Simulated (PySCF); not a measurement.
PySCF input for Ge(OH) (GeHO), SMILES [Ge][OH] (connectivity only; charge and spin as stated), neutral, multiplicity 2, CAM-B3LYP/def2-TZVPD. Geometry: PBE-D3(BJ)/def2-TZVP.

```python
import numpy as np
from pyscf import gto, scf, dft, lo
from pyscf.data import radii
from pyscf.prop.polarizability import uks as pol

mol = gto.M(
    atom='''
    Ge   -0.00572239    0.40789908    0.00000000
    O     0.11684126   -1.40133176    0.00000000
    H    -0.75161372   -1.84211644    0.00000000
    ''',
    basis='def2-TZVPD',
    charge=0,
    spin=1,
    max_memory=1600,
    verbose=4,
)
mf = dft.UKS(mol, xc='cam-b3lyp').density_fit(auxbasis='def2-universal-jkfit')
mf.grids.level = 3
mf.conv_tol = 1e-10
mf.max_cycle = 100
mf.kernel()
fine, coarse = mf.grids, dft.Grids(mol).set(level=1).build(with_non0tab=True)
for _ in range(3):  # follow internal instabilities
    mf.grids = coarse
    mo, _, stable, _ = mf.stability(return_status=True, nroots=4)
    mf.grids = fine
    if stable:
        break
    mf.kernel(mf.make_rdm1(mo, mf.mo_occ))
mf.analyze()

# [left out here: the lines that compute and print the populations, bond orders, multipoles, ESP charges and polarizability]
```

Output:

```
PySCF version 2.14.0

[INPUT] verbose = 4
[INPUT] num. atoms = 3
[INPUT] num. electrons = 41
[INPUT] charge = 0
[INPUT] spin (= nelec alpha-beta = 2S) = 1
[INPUT] symmetry False subgroup None
[INPUT] Mole.unit = angstrom
[INPUT] Symbol           X                Y                Z      unit          X                Y                Z       unit  Magmom
[INPUT]  1 Ge    -0.005722390000   0.407899080000   0.000000000000 AA   -0.010813749878   0.770817547662   0.000000000000 Bohr   0.0
[INPUT]  2 O      0.116841260000  -1.401331760000   0.000000000000 AA    0.220797981449  -2.648133236055   0.000000000000 Bohr   0.0
[INPUT]  3 H     -0.751613720000  -1.842116440000   0.000000000000 AA   -1.420344082266  -3.481095561159   0.000000000000 Bohr   0.0

nuclear repulsion = 86.1960880226344
number of shells = 37
number of NR pGTOs = 172
number of NR cGTOs = 103
basis = def2-TZVPD
ecp = {}


******** <class 'pyscf.df.df_jk.DFUKS'> ********
method = DFUKS
initial guess = minao
damping factor = 0
level_shift factor = 0
DIIS = <class 'pyscf.scf.diis.CDIIS'>
diis_start_cycle = 1
diis_space = 8
diis_damp = 0
SCF conv_tol = 1e-10
SCF conv_tol_grad = None
SCF max_cycles = 100
direct_scf = False
number electrons alpha = 21  beta = 20
XC library pyscf.dft.libxc version 7.1.2
    S. Lehtola, C. Steigemann, M. J. T. Oliveira, and M. A. L. Marques,  SoftwareX 7, 1–5 (2018)
XC functionals = cam-b3lyp
    T. Yanai, D. P. Tew, and N. C. Handy,  Chem. Phys. Lett. 393, 51 (2004)
radial grids:
    Treutler-Ahlrichs [JCP 102, 346 (1995); DOI:10.1063/1.469408] (M4) radial grids

becke partition: Becke, JCP 88, 2547 (1988); DOI:10.1063/1.454033
pruning grids: <function nwchem_prune>
grids dens level: 3
symmetrized grids: False
atomic radii adjust function: <function treutler_atomic_radii_adjust>
small_rho_cutoff = 0
Set gradient conv threshold to 1e-05
tot grids = 44536
******** <class 'pyscf.df.df.DF'> ********
auxbasis = def2-universal-jkfit
Create RSH-DF object <pyscf.df.df.DF object> for omega=0.33
******** <class 'pyscf.df.df.DF'> ********
auxbasis = auxmol.basis = def2-universal-jkfit
init E= -2152.21576100973
  alpha nocc = 21  HOMO = -0.0897899884392378  LUMO = -0.0844204778279766
  beta  nocc = 20  HOMO = -0.36724777692347  LUMO = -0.0897899884392368

WARN: HOMO -0.0897899884392378 >= LUMO -0.0897899884392368

cycle= 1 E= -2152.80146723078  delta_E= -0.586  |g|= 0.697  |ddm|= 1.14
  alpha nocc = 21  HOMO = -0.194599360591958  LUMO = -0.0465924419731873
  beta  nocc = 20  HOMO = -0.231313459359641  LUMO = -0.047676487060579
  HOMO = -0.194599360592  LUMO = -0.0476764870606  gap/eV = 3.99798
cycle= 2 E= -2152.40745459711  delta_E= 0.394  |g|= 1.24  |ddm|= 0.903
  alpha nocc = 21  HOMO = -0.217939481831344  LUMO = -0.0327272400484539
  beta  nocc = 20  HOMO = -0.385785130029426  LUMO = -0.0509085487624363
  HOMO = -0.217939481831  LUMO = -0.0509085487624  gap/eV = 4.54514
cycle= 3 E= -2152.93735489643  delta_E= -0.53  |g|= 0.145  |ddm|= 0.617
  alpha nocc = 21  HOMO = -0.218511008083055  LUMO = -0.0286550466837754
  beta  nocc = 20  HOMO = -0.369387848939638  LUMO = -0.0448863486778799
  HOMO = -0.218511008083  LUMO = -0.0448863486779  gap/eV = 4.72457
cycle= 4 E= -2152.94359603109  delta_E= -0.00624  |g|= 0.0443  |ddm|= 0.0912
  alpha nocc = 21  HOMO = -0.221721962139789  LUMO = -0.0278885581390557
  beta  nocc = 20  HOMO = -0.372448126285197  LUMO = -0.0442389746331637
  HOMO = -0.22172196214  LUMO = -0.0442389746332  gap/eV = 4.82956
cycle= 5 E= -2152.94403064486  delta_E= -0.000435  |g|= 0.00649  |ddm|= 0.0386
  alpha nocc = 21  HOMO = -0.220923877282388  LUMO = -0.0261288626970703
  beta  nocc = 20  HOMO = -0.371702747851104  LUMO = -0.0427692089348575
  HOMO = -0.220923877282  LUMO = -0.0427692089349  gap/eV = 4.84784
cycle= 6 E= -2152.94406129276  delta_E= -3.06e-05  |g|= 0.00161  |ddm|= 0.0123
  alpha nocc = 21  HOMO = -0.221115633572403  LUMO = -0.0258515419996823
  beta  nocc = 20  HOMO = -0.371697506437274  LUMO = -0.0427402069651377
  HOMO = -0.221115633572  LUMO = -0.0427402069651  gap/eV = 4.85384
cycle= 7 E= -2152.94406522213  delta_E= -3.93e-06  |g|= 0.000545  |ddm|= 0.00657
  alpha nocc = 21  HOMO = -0.221193255726185  LUMO = -0.0258152132896319
  beta  nocc = 20  HOMO = -0.371638194948986  LUMO = -0.0427628268057308
  HOMO = -0.221193255726  LUMO = -0.0427628268057  gap/eV = 4.85534
cycle= 8 E= -2152.94406563285  delta_E= -4.11e-07  |g|= 0.000126  |ddm|= 0.00203
  alpha nocc = 21  HOMO = -0.221197221588646  LUMO = -0.0257954381822554
  beta  nocc = 20  HOMO = -0.37161330430117  LUMO = -0.0427495086897496
  HOMO = -0.221197221589  LUMO = -0.0427495086897  gap/eV = 4.85581
cycle= 9 E= -2152.94406567185  delta_E= -3.9e-08  |g|= 4.23e-05  |ddm|= 0.000579
  alpha nocc = 21  HOMO = -0.221192677284392  LUMO = -0.0257937843663764
  beta  nocc = 20  HOMO = -0.371616032467801  LUMO = -0.0427435478318581
  HOMO = -0.221192677284  LUMO = -0.0427435478319  gap/eV = 4.85585
[...]
spin_pop of  0 Ge 5dxy      0.00105
spin_pop of  0 Ge 5dyz      0.00003
spin_pop of  0 Ge 5dz^2    -0.00035
spin_pop of  0 Ge 5dxz      0.00003
spin_pop of  0 Ge 5dx2-y2    0.00110
spin_pop of  0 Ge 6dxy      0.00018
spin_pop of  0 Ge 6dyz     -0.00000
spin_pop of  0 Ge 6dz^2     0.00001
spin_pop of  0 Ge 6dxz      0.00001
spin_pop of  0 Ge 6dx2-y2    0.00003
spin_pop of  0 Ge 7dxy      0.00075
spin_pop of  0 Ge 7dyz     -0.00000
spin_pop of  0 Ge 7dz^2     0.00001
spin_pop of  0 Ge 7dxz      0.00000
spin_pop of  0 Ge 7dx2-y2    0.00005
spin_pop of  0 Ge 4f-3     -0.00012
spin_pop of  0 Ge 4f-2      0.00000
spin_pop of  0 Ge 4f-1      0.00001
spin_pop of  0 Ge 4f+0      0.00005
spin_pop of  0 Ge 4f+1      0.00001
spin_pop of  0 Ge 4f+2     -0.00010
spin_pop of  0 Ge 4f+3     -0.00001
spin_pop of  1 O 1s       -0.00000
spin_pop of  1 O 2s        0.00346
spin_pop of  1 O 3s        0.00061
spin_pop of  1 O 4s        0.00015
spin_pop of  1 O 5s        0.00022
spin_pop of  1 O 6s        0.00010
spin_pop of  1 O 2px       0.02329
spin_pop of  1 O 2py       0.00048
spin_pop of  1 O 2pz      -0.00558
spin_pop of  1 O 3px       0.00010
spin_pop of  1 O 3py       0.00015
spin_pop of  1 O 3pz      -0.00011
spin_pop of  1 O 4px       0.00048
spin_pop of  1 O 4py       0.00014
spin_pop of  1 O 4pz       0.00001
spin_pop of  1 O 5px       0.00093
spin_pop of  1 O 5py       0.00003
spin_pop of  1 O 5pz       0.00001
spin_pop of  1 O 3dxy     -0.00007
spin_pop of  1 O 3dyz     -0.00000
spin_pop of  1 O 3dz^2     0.00005
spin_pop of  1 O 3dxz     -0.00003
spin_pop of  1 O 3dx2-y2    0.00000
spin_pop of  1 O 4dxy     -0.00002
spin_pop of  1 O 4dyz      0.00000
spin_pop of  1 O 4dz^2     0.00000
spin_pop of  1 O 4dxz      0.00000
spin_pop of  1 O 4dx2-y2    0.00004
spin_pop of  1 O 5dxy      0.00001
spin_pop of  1 O 5dyz     -0.00000
spin_pop of  1 O 5dz^2     0.00002
spin_pop of  1 O 5dxz      0.00000
spin_pop of  1 O 5dx2-y2    0.00003
spin_pop of  1 O 4f-3      0.00001
spin_pop of  1 O 4f-2     -0.00000
spin_pop of  1 O 4f-1      0.00000
spin_pop of  1 O 4f+0      0.00000
spin_pop of  1 O 4f+1      0.00001
spin_pop of  1 O 4f+2     -0.00000
spin_pop of  1 O 4f+3      0.00000
spin_pop of  2 H 1s        0.00449
spin_pop of  2 H 2s        0.00020
spin_pop of  2 H 3s        0.00011
spin_pop of  2 H 2px      -0.00005
spin_pop of  2 H 2py      -0.00013
spin_pop of  2 H 2pz      -0.00003
spin_pop of  2 H 3px       0.00013
spin_pop of  2 H 3py       0.00000
spin_pop of  2 H 3pz      -0.00001
 ** Mulliken Spin Density (per atom)  **
spin density of  0 Ge =      0.97075
spin density of  1 O =      0.02453
spin density of  2 H =      0.00471
 ** Mulliken pop alpha/beta on meta-lowdin orthogonal AOs **
 ** Mulliken pop       alpha | beta **
pop of  0 Ge 1s        0.99999 | 0.99999
pop of  0 Ge 2s        0.99984 | 0.99984
pop of  0 Ge 3s        0.99947 | 0.99946
pop of  0 Ge 4s        0.93940 | 0.93008
pop of  0 Ge 5s        0.00365 | 0.00294
pop of  0 Ge 6s        0.00047 | 0.00047
pop of  0 Ge 7s        0.00021 | 0.00023
pop of  0 Ge 2px       0.99998 | 0.99998
pop of  0 Ge 2py       0.99998 | 0.99998
pop of  0 Ge 2pz       0.99998 | 0.99998
pop of  0 Ge 3px       0.99994 | 0.99988
pop of  0 Ge 3py       0.99988 | 0.99988
pop of  0 Ge 3pz       0.99987 | 0.99987
pop of  0 Ge 4px       0.98958 | 0.03408
pop of  0 Ge 4py       0.26454 | 0.27135
pop of  0 Ge 4pz       0.09171 | 0.08604
pop of  0 Ge 5px       0.00271 | 0.00050
pop of  0 Ge 5py       0.00291 | 0.00260
pop of  0 Ge 5pz       0.00037 | 0.00033
pop of  0 Ge 6px       0.00030 | 0.00004
pop of  0 Ge 6py       0.00005 | 0.00005
pop of  0 Ge 6pz       0.00004 | 0.00004
pop of  0 Ge 3dxy      0.99975 | 0.99985
pop of  0 Ge 3dyz      0.99981 | 0.99982
pop of  0 Ge 3dz^2     0.99973 | 0.99978
pop of  0 Ge 3dxz      0.99975 | 0.99988
pop of  0 Ge 3dx2-y2    0.99960 | 0.99974
pop of  0 Ge 4dxy      0.00116 | 0.00090
pop of  0 Ge 4dyz      0.00219 | 0.00213
pop of  0 Ge 4dz^2     0.00067 | 0.00130
pop of  0 Ge 4dxz      0.00017 | 0.00008
pop of  0 Ge 4dx2-y2    0.00292 | 0.00152
pop of  0 Ge 5dxy      0.00176 | 0.00070
pop of  0 Ge 5dyz      0.00163 | 0.00159
pop of  0 Ge 5dz^2     0.00030 | 0.00065
pop of  0 Ge 5dxz      0.00006 | 0.00003
pop of  0 Ge 5dx2-y2    0.00168 | 0.00058
pop of  0 Ge 6dxy      0.00033 | 0.00015
pop of  0 Ge 6dyz      0.00004 | 0.00005
pop of  0 Ge 6dz^2     0.00003 | 0.00002
pop of  0 Ge 6dxz      0.00002 | 0.00001
pop of  0 Ge 6dx2-y2    0.00008 | 0.00005
pop of  0 Ge 7dxy      0.00081 | 0.00006
pop of  0 Ge 7dyz      0.00006 | 0.00006
pop of  0 Ge 7dz^2     0.00006 | 0.00004
pop of  0 Ge 7dxz      0.00001 | 0.00001
pop of  0 Ge 7dx2-y2    0.00016 | 0.00012
pop of  0 Ge 4f-3      0.00012 | 0.00023
pop of  0 Ge 4f-2      0.00000 | 0.00000
pop of  0 Ge 4f-1      0.00008 | 0.00006
pop of  0 Ge 4f+0      0.00018 | 0.00013
pop of  0 Ge 4f+1      0.00002 | 0.00001
pop of  0 Ge 4f+2      0.00027 | 0.00037
pop of  0 Ge 4f+3      0.00027 | 0.00028
pop of  1 O 1s        0.99997 | 0.99997
pop of  1 O 2s        0.84168 | 0.83822
pop of  1 O 3s        0.00209 | 0.00148
pop of  1 O 4s        0.00116 | 0.00101
pop of  1 O 5s        0.00101 | 0.00079
pop of  1 O 6s        0.00030 | 0.00020
pop of  1 O 2px       0.80756 | 0.78427
pop of  1 O 2py       0.78946 | 0.78898
pop of  1 O 2pz       0.89783 | 0.90341
pop of  1 O 3px       0.00158 | 0.00148
pop of  1 O 3py       0.00169 | 0.00154
pop of  1 O 3pz       0.00192 | 0.00204
pop of  1 O 4px       0.00075 | 0.00027
pop of  1 O 4py       0.00066 | 0.00052
pop of  1 O 4pz       0.00020 | 0.00019
pop of  1 O 5px       0.00126 | 0.00033
pop of  1 O 5py       0.00027 | 0.00024
pop of  1 O 5pz       0.00057 | 0.00056
pop of  1 O 3dxy      0.00109 | 0.00116
pop of  1 O 3dyz      0.00034 | 0.00034
pop of  1 O 3dz^2     0.00125 | 0.00120
pop of  1 O 3dxz      0.00092 | 0.00095
pop of  1 O 3dx2-y2    0.00176 | 0.00176
pop of  1 O 4dxy      0.00011 | 0.00014
pop of  1 O 4dyz      0.00006 | 0.00006
pop of  1 O 4dz^2     0.00026 | 0.00026
pop of  1 O 4dxz      0.00024 | 0.00024
pop of  1 O 4dx2-y2    0.00024 | 0.00020
pop of  1 O 5dxy      0.00018 | 0.00017
pop of  1 O 5dyz      0.00001 | 0.00002
pop of  1 O 5dz^2     0.00008 | 0.00005
pop of  1 O 5dxz      0.00005 | 0.00005
pop of  1 O 5dx2-y2    0.00005 | 0.00002
pop of  1 O 4f-3      0.00019 | 0.00018
pop of  1 O 4f-2      0.00001 | 0.00001
pop of  1 O 4f-1      0.00006 | 0.00006
pop of  1 O 4f+0      0.00005 | 0.00004
pop of  1 O 4f+1      0.00010 | 0.00009
pop of  1 O 4f+2      0.00000 | 0.00000
pop of  1 O 4f+3      0.00001 | 0.00001
pop of  2 H 1s        0.32465 | 0.32016
pop of  2 H 2s        0.00345 | 0.00325
pop of  2 H 3s        0.00265 | 0.00254
pop of  2 H 2px       0.00079 | 0.00084
pop of  2 H 2py       0.00069 | 0.00082
pop of  2 H 2pz       0.00156 | 0.00159
pop of  2 H 3px       0.00025 | 0.00012
pop of  2 H 3py       0.00029 | 0.00029
pop of  2 H 3pz       0.00009 | 0.00009
In total            21.00000 | 20.00000
 [note: PySCF takes these on meta-Lowdin orbitals]
 ** Mulliken atomic charges   ( Nelec_alpha | Nelec_beta ) **
charge of  0Ge =      0.35361  (    16.30857     15.33782 )
charge of  1O =     -0.68952  (     4.35702      4.33249 )
charge of  2H =      0.33591  (     0.33440      0.32969 )
Dipole moment(X, Y, Z, Debye): -1.31275,  0.44309, -0.00000
Mulliken charges [ 0.2442 -0.5706  0.3264] spin [ 0.9786  0.0317 -0.0103]
lowdin charges [ 0.6451 -0.6177 -0.0274] spin [0.802  0.1787 0.0193]
meta_lowdin charges [ 0.3536 -0.6895  0.3359] spin [0.9708 0.0245 0.0047]
bond order Ge1-O2: Mayer 1.058, Wiberg (Lowdin) 2.261
bond order Ge1-H3: Mayer -0.006, Wiberg (Lowdin) 0.232
bond order O2-H3: Mayer 0.905, Wiberg (Lowdin) 1.344
dipole / D [-1.3128  0.4431 -0.    ] traceless quadrupole (Buckingham) / D A [[-1.731   4.6065 -0.    ]
 [ 4.6065 -0.7691  0.    ]
 [-0.      0.      2.5001]]
ESP charges [ 0.1489 -0.4968  0.348 ]
Isotropic polarizability 40.9349345549
Polarizability anisotropy 10.7119388163
 [note: PySCF takes this from the diagonal elements only; it leaves out the xy element (1.35 bohr^3), so the rotation-invariant anisotropy is slightly larger]
```

Self-consistency was reached.
